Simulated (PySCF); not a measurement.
## Working out the ionisation energy of In⁺

In⁺ [Kr] 4d10 5s2 (1S) → In²⁺ [Kr] 4d10 5s1 (2S). Calculation: PySCF 2.14, in Sapporo-DKH3-DZP-2012 (7s6p4d1f, 52 functions); scalar relativity by spin-free X2C-1e. Frozen: [Ar] 3d10. Energies in hartree (1 hartree = 27.21139 eV):

| part | In⁺ (lower) | In²⁺ (upper) |
| --- | --- | --- |
| UHF | -5877.684166 | -5877.057563 |
| CCSD correlation | -0.510477 | -0.462871 |
| (T) | -0.006948 | -0.004207 |

What does Hartree-Fock give?

(-5877.057563) − (-5877.684166) = 0.626603 hartree = 17.051 eV.

What do CCSD and CCSD(T) give?

The CCSD correlation energies differ by 0.047606 hartree = 1.295 eV and the triples by 0.002741 hartree = 0.075 eV, so CCSD gives 18.346 eV and CCSD(T) 18.421 eV.

Measured between the centres of the two terms (NIST): 18.870 eV, so CCSD(T) (valence and next inner shell) is off by -0.449 eV.

A double-zeta basis recovers only part of the correlation energy.

What remains against the reference includes basis incompleteness, the frozen core and higher excitations.
